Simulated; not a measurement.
Consider the formal exchange of groups at the Se–C bond: `N=C([SiH3])[SeH]` + `[F][GeH]([F])[Cl]` → `[F][Ge]([F])([Cl])[SeH]` + `N=C[SiH3]`.

Gas-phase electronic energies from the program, PBE0-D4/def2-TZVP geometries. CBS: MP2 limit from def2 TZ/QZ plus the TZ coupled-cluster correction, frozen cores. For Ge, Se outer-core shells are correlated without core-valence functions, which leaves a few kJ/mol of doubt a bond. Scalar relativity is left out up to krypton. Each species was taken in one conformer, which may not be the lowest.

```tsv
species	HF/CBS(def2) energy (Eh)
`N=C([SiH3])[SeH]`	-2784.08831
`[F][GeH]([F])[Cl]`	-2734.63407
`[F][Ge]([F])([Cl])[SeH]`	-5134.56337
`N=C[SiH3]`	-384.19041
```

(1) Work out ΔE.

Largest T1 diagnostic among the species: 0.012.

Results:

(1) ΔE = (-5134.56337) + (-384.19041) − (-2784.08831) − (-2734.63407) = -0.03140 Eh = -82.4 kJ/mol. CCSD(T)/CBS gives -69.8 kJ/mol.

From PBE to PBE0 (25 % exact exchange), in def2-TZVPP and without D4, ΔE moves by −6.5 kJ/mol. In def2-TZVPP, CCSD(T) changes the Hartree–Fock value by +15.1 kJ/mol (the triples alone add +3.4 kJ/mol) and MP2 changes it by +18.2 kJ/mol.

Wall times of runs on species here (5 to 9 atoms): PBE0-D4/def2-TZVPP single point (4 runs), 1.8 to 2.9 s each; CCSD(T)/def2-TZVPP single point (4 runs), 20 s to 1.8 min each. They ran on 2 to 4 threads of Arm Neoverse V2 (where recorded). Some hosts were shared, and the program was a development build.
